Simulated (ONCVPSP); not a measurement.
# antimony: ONCV pseudisation with PBE, scalar-relativistic reference atom.

ONCVPSP 4.0.1 input, shortened (lines: element, Z, core and valence counts, functional; n l f; lmax; l rc ep ncon nbas qcut; lloc lpopt rc5 dvloc0; l nproj debl; icmod fcfact rcfact), PBE, scalar-relativistic:

```
  Sb 51.00    9    2        4      upf
    1    0    2.00
    2    0    2.00
    2    1    6.00
    3    0    2.00
    3    1    6.00
    3    2   10.00
    4    0    2.00
    4    1    6.00
    4    2   10.00
    5    0    2.00
    5    1    3.00
    2
    0    1.50    0.00    4    7    5.30
    1    2.25    0.00    5    8    4.10
    2    2.45    0.43    4    8    4.30
    4    4    1.25    0.00
    0    3    0.40
    1    2    2.00
    2    2    2.10
    3    4.00    1.25
```

All-electron outer shells of the reference configuration (PBE, scalar-relativistic, ld1.x):

| shell | level (eV) | outermost node (bohr) | outermost maximum (bohr) |
| --- | --- | --- | --- |
| 4p | -101.79 | 0.39 | 0.76 |
| 4d | -33.51 | 0.38 | 0.84 |
| 5s | -12.83 | 0.95 | 1.90 |
| 5p | -4.83 | 1.04 | 2.35 |

**Question.** Is a potential produced?

**Answer.** No. ONCVPSP 4.0.1 stopped with "optimize: ERROR ps0norm > uunorm, code will stop": the continuity conditions at rc already need more norm inside rc than the all-electron wave has, so norm conservation cannot be met. It happened in the s channel.

The ONCVPSP run behind this lasted 0.27 s of wall time on one thread (processor not recorded).
